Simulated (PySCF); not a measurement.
All values are calculated (PySCF 2.14): PBE0/pcSseg-1 with gauge-including orbitals, geometry from GFN2-xTB. No solvent model, single conformer, equivalent nuclei averaged, non-relativistic.

Scale: $^{1}$H and $^{13}$C vs TMS (reference shieldings calculated alike). Shifts are as computed. Against solution values, carbons near 30 ppm lie about +3 ppm off and those near 130 ppm about +5 ppm; carbons on Cl a further +6 ppm. Of 1309 compounds with measured shifts, 239 miss one by over three times the rms of a fit or turn the order of signals round; such compounds aren't used in these exercises. Carbons bonded to Cl come out too deshielded. OH and NH positions are gas-phase values without hydrogen bonding to other molecules.

Q: Order these molecules by the shift of their most shielded carbon, lowest δ first.
A. CC[Si](N)(N)O[SiH2]O[SiH3]
B. C[Si@@H](O)C=O
C. O=C[C@H]1C[SiH2]N([SiH3])[SiH2]O1

A: B (-2.8 ppm, methyl carbon bonded to Si), A (10.2 ppm, methyl carbon), C (18.9 ppm, sp3 CH2 bonded to Si).

Q: Order these molecules by the shift of their most deshielded carbon-bound hydrogen, lowest δ first.
A. CC[Si](N)(N)O[SiH2]O[SiH3]
B. [SiH3]O/C(=C\Cl)C(Cl)Cl
C. O=C[C@H]1C[SiH2]N([SiH3])[SiH2]O1
D. C[Si@@H](O)C=O

A: A (1.10 ppm, hydrogen on a methyl carbon), B (6.35 ppm, hydrogen on a β carbon of an enol-ether or enamine type C=C), C (10.02 ppm, hydrogen on an aldehyde carbonyl carbon), D (12.23 ppm, hydrogen on a carbonyl carbon).

Q: How many $^{13}$C and $^{1}$H signals does each give (equivalence by symmetry and fast rotation, but not about amide C–N or C=N bonds)? `C[Si@@H](O)C=O`, `[SiH3]O/C(=C\Cl)C(Cl)Cl`, `O=C[C@H]1C[SiH2]N([SiH3])[SiH2]O1`, `CC[Si](N)(N)O[SiH2]O[SiH3]`

A: C[Si@@H](O)C=O: 2 C, 4 H; [SiH3]O/C(=C\Cl)C(Cl)Cl: 3 C, 3 H; O=C[C@H]1C[SiH2]N([SiH3])[SiH2]O1: 3 C, 9 H; CC[Si](N)(N)O[SiH2]O[SiH3]: 2 C, 5 H.

Time and hardware: 4 timed runs behind this (PBE0/pcSseg-1 NMR shielding; inputs of 11 to 23 atoms) needed 18 s to 2.3 min of wall time each, on one thread of Arm Neoverse N1. The hosts were shared, so the times are rough.
